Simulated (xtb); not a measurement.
Cl6In2, singlet, geometry from GFN2-xTB (such geometries of metal compounds can be far from the true shape); GFN0-xTB (xtb).

Input for xtb:
```
$ xtb mol.xyz --gfn 0 --etemp 1000 --json

# file mol.xyz
8

In     1.79213589    -0.01152494    -0.00829581
In    -1.79213589     0.01152494     0.00829581
Cl     0.01119462     1.74632090    -0.00771055
Cl     2.77807937    -0.00877940     2.04497948
Cl     2.75891222    -0.02682813    -2.07061025
Cl    -0.01119462    -1.74632090     0.00771055
Cl    -2.75891222     0.02682813     2.07061025
Cl    -2.77807937     0.00877940    -2.04497948
```

The log (banner, timings and long lists left out):

```
   ID    Z sym.   atoms
    1   49 In     1, 2
    2   17 Cl     3-8

           -------------------------------------------------
          |                Calculation Setup                |
           -------------------------------------------------

molecular fragmentation (1/2 indicates fragments):
11111112
# atoms in fragment 1/2:     7     1
 fragment masses (1/2) :      406.90       35.45
CMA distance (Bohr)    :   7.087
constraining FC (au)   :  0.0500

           -------------------------------------------------
          |                 G F N 0 - x T B                 |
           -------------------------------------------------

          ...................................................
          :                      SETUP                      :
          :.................................................:
          :  # basis functions                  80          :
          :  # atomic orbitals                  72          :
          :  # shells                           24          :
          :  # electrons                        48          :
          :  electronic temp.         1000.0000000     K    :
          :  accuracy                    1.0000000          :
          :  -> integral cutoff          0.2500000E+02      :
          :  -> integral neglect         0.1000000E-07      :
          ...................................................

         :::::::::::::::::::::::::::::::::::::::::::::::::::::
         ::                     SUMMARY                     ::
         :::::::::::::::::::::::::::::::::::::::::::::::::::::
         :: total energy             -28.523830953190 Eh    ::
         :: gradient norm              0.024795591560 Eh/a0 ::
         :: HOMO-LUMO gap              5.106942513635 eV    ::
         ::.................................................::
         :: H0 energy                -28.427150861152 Eh    ::
         :: repulsion energy           0.019523845384 Eh    ::
         :: electrostat energy        -0.111382885808 Eh    ::
         :: -> Gsolv                   0.000000000000 Eh    ::
         ::    -> Gsasa                0.000000000000 Eh    ::
         ::    -> Gshift               0.000000000000 Eh    ::
         :: dispersion energy         -0.004821051614 Eh    ::
         :: short-range corr.          0.000000000000 Eh    ::
         :: add. restraining           0.000000000000 Eh    ::
         :: total charge               0.000000000000 e     ::
         :::::::::::::::::::::::::::::::::::::::::::::::::::::

           -------------------------------------------------
          |                Property Printout                |
           -------------------------------------------------

    * Orbital Energies and Occupations

         #    Occupation            Energy/Eh            Energy/eV
      -------------------------------------------------------------
         1        2.0000           -0.9809202             -26.6922
       ...           ...                  ...                  ...
        12        2.0000           -0.4633232             -12.6077
        13        2.0000           -0.4617149             -12.5639
        14        2.0000           -0.4606500             -12.5349
        15        2.0000           -0.4590730             -12.4920
        16        2.0000           -0.4572686             -12.4429
        17        2.0000           -0.4555817             -12.3970
        18        2.0000           -0.4538479             -12.3498
        19        2.0000           -0.4534924             -12.3402
        20        2.0000           -0.4530121             -12.3271
        21        2.0000           -0.4519855             -12.2992
        22        2.0000           -0.4504408             -12.2571
        23        2.0000           -0.4501407             -12.2490
        24        2.0000           -0.4478175             -12.1857 (HOMO)
        25                         -0.2601408              -7.0788 (LUMO)
        26                         -0.2599948              -7.0748
        27                         -0.1026858              -2.7942
        28                         -0.0861021              -2.3430
        29                         -0.0831899              -2.2637
        30                         -0.0772629              -2.1024
        31                         -0.0725224              -1.9734
        32                         -0.0715989              -1.9483
        33                         -0.0657748              -1.7898
        34                         -0.0652462              -1.7754
        35                         -0.0649943              -1.7686
       ...                                ...                  ...
        72                          2.4219847              65.9056
      -------------------------------------------------------------
                  HL-Gap            0.1876767 Eh            5.1069 eV
             Fermi-level            0.0000000 Eh            0.0000 eV

     #   Z          covCN         q      C6AA      α(0)
     1  49 In       3.399     0.453   272.555    31.033
     2  49 In       3.399     0.453   272.555    31.033
     3  17 Cl       1.531    -0.107   100.516    15.326
     4  17 Cl       0.788    -0.173   102.466    15.473
     5  17 Cl       0.788    -0.173   102.466    15.473
     6  17 Cl       1.531    -0.107   100.516    15.326
     7  17 Cl       0.788    -0.173   102.466    15.473
     8  17 Cl       0.788    -0.173   102.466    15.473

 Mol. C6AA /au·bohr⁶  :       8689.678222
 Mol. C8AA /au·bohr⁸  :     623169.002216
 Mol. α(0) /au        :        154.608662

Wiberg/Mayer (AO) data.
largest (>0.10) Wiberg bond orders for each atom

 ---------------------------------------------------------------------------
     #   Z sym  total        # sym  WBO       # sym  WBO       # sym  WBO
 ---------------------------------------------------------------------------
     1  49 In   2.521 --     4 Cl   0.810     5 Cl   0.810     3 Cl   0.450
                             6 Cl   0.450
     2  49 In   2.521 --     8 Cl   0.810     7 Cl   0.810     6 Cl   0.450
                             3 Cl   0.450
     3  17 Cl   1.105 --     1 In   0.450     2 In   0.450
     4  17 Cl   0.943 --     1 In   0.810
     5  17 Cl   0.943 --     1 In   0.810
     6  17 Cl   1.105 --     2 In   0.450     1 In   0.450
     7  17 Cl   0.943 --     2 In   0.810
     8  17 Cl   0.943 --     2 In   0.810
 ---------------------------------------------------------------------------

Topologies differ in total number of bonds
Writing topology from bond orders to xtbtopo.mol

 dipole moment from electron density (au)
     X       Y       Z
  -0.0000  -0.0000  -0.0000  total (Debye):    0.000

           -------------------------------------------------
          | TOTAL ENERGY              -28.523830953190 Eh   |
          | GRADIENT NORM               0.024795591560 Eh/α |
          | HOMO-LUMO GAP               5.106942513635 eV   |
           -------------------------------------------------

normal termination of xtb
```
